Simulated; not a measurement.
Results of a calculation; reference values are marked as such.
Ionisation ladder of argon, from Ar I to Ar XVIII. Each ion is in the ground configuration listed by NIST, and IE = E(next ion) - E(this ion), with E = 0 for the bare nucleus. Code: a radial shooting solver on a logarithmic mesh with Libxc functionals. Model: non-relativistic Kohn-Sham, PBE, spin-polarised, spherical densities, point nucleus; open shells are filled with parallel spins first.

species   configuration  IE, Delta-SCF (eV)  <r> HOMO (bohr)  IE, NIST (eV)       kind  error (eV)
Ar I               [Ar]              15.812             1.66         15.760       exp.      +0.052
Ar II      [Ne] 3s2 3p5              27.702             1.56         27.630       exp.      +0.072
Ar III     [Ne] 3s2 3p4              40.500             1.48          40.74  semi-emp.      -0.235
Ar IV      [Ne] 3s2 3p3              59.195             1.39           59.6  semi-emp.      -0.385
Ar V       [Ne] 3s2 3p2              74.855             1.33           74.8  semi-emp.      +0.015
Ar VI      [Ne] 3s2 3p1              90.998             1.28          91.29       exp.      -0.292
Ar VII         [Ne] 3s2              123.88             1.19          124.4  semi-emp.        -0.5
Ar VIII        [Ne] 3s1              143.91             1.16         143.46  semi-emp.        +0.5
Ar IX              [Ne]              422.90            0.370          422.6  semi-emp.        +0.3
Ar X       [He] 2s2 2p5              479.92            0.360          479.8  semi-emp.        +0.2
Ar XI      [He] 2s2 2p4              537.99            0.350            540  semi-emp.        -2.4
Ar XII     [He] 2s2 2p3              620.39            0.337          619.0  semi-emp.        +1.4
Ar XIII    [He] 2s2 2p2              686.26            0.328          685.5  semi-emp.        +0.8
Ar XIV     [He] 2s2 2p1              752.81            0.320          755.1  semi-emp.        -2.3
Ar XV          [He] 2s2              848.55            0.364          855.5  semi-emp.        -6.9
Ar XVI         [He] 2s1              915.48            0.358         918.38     theory        -2.9
Ar XVII            [He]              4103.4           0.0852         4120.7     theory       -17.2
Ar XVIII            1s1              4405.2           0.0835         4426.2     theory       -21.0

Reference values: NIST Atomic Spectra Database (exp. = measured, semi-emp. = semi-empirical, theory = theoretical value adopted there). Errors are taken from the NIST values before rounding. The ionisation energy per charge of the ion left behind rises most, in proportion, at Ar XVII ([He]), from 57.217 to 241.38 eV. Against the entries that are not theoretical the mean signed error is -0.1 % and the largest -0.8 %. Relativity is left out here; it binds the outer s electron of Ar17+ more strongly by about 19 eV or 0.44 % (one-electron estimate). Open shells are spherical and high-spin; term and fine-structure splittings are not resolved.

Cost: 18 timed runs behind this took 0.02 to 0.1 s of wall time each (median 0.07 s), on one thread (processor not recorded).
